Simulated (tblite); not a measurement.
Problem. Give a GFN2-xTB geometry of `COCc1n[c]no1` [radical]. (Doublet state.)

Solution. 
Z-matrix in Å and degrees, rows numbered from 1:
```
C 
O   1  1.4133
C   2  1.3984  1  114.37
C   3  1.4952  2  112.62  1   -74.73
N   4  1.3059  3  127.86  2    62.53
C   5  1.3377  4  101.86  3  -178.69
N   6  1.2861  5  116.34  4    -0.31
O   4  1.3391  3  119.82  2  -116.26
H   1  1.0931  2  111.45  3    60.35
H   1  1.0957  2  110.70  3   -61.39
H   1  1.0872  2  105.91  3   179.77
H   3  1.1017  2  111.02  1    47.41
H   3  1.0935  2  106.70  1   167.17
```

N5 (nitrogen bonded to 2 C) is bent (angle 101.9°). The 3 C–N bonds span 1.286 Å (C6–N7, aromatic) to 1.338 Å (N5–C6, aromatic), a spread of 0.052 Å. C4 (carbon bonded to C, N and O) is planar (angles 127.9°, 119.8° and 112.3°, sum 360.0°, 0.01 Å off the plane of its three neighbours). Of the pairs four or more bonds apart, N5···H9 is among the closest relative to their van der Waals radii: 2.43 Å, 88 % of the sum of Bondi's values.

Structure optimised with GFN2-xTB, isolated species. This method treats the open shell by occupation alone, without spin polarisation.

Point group: C1 (no symmetry element, even within 0.4 Å). Its GFN2-xTB frequencies are all real (lowest 34 cm⁻¹). Torsions: C1–O2–C3–C4 -75°, O2–C3–C4–N5 63°.

One conformer stands for the species.

The numbers are calculated, not measured.

Wall-clock times with 13 atoms in the input: GFN2-xTB harmonic vibrations run, 0.34 s; GFN2-xTB geometry optimisation, 0.49 s. They ran on one thread of Arm Neoverse V1. Each time covers all that its run computed. The hosts were shared, so the times are rough.
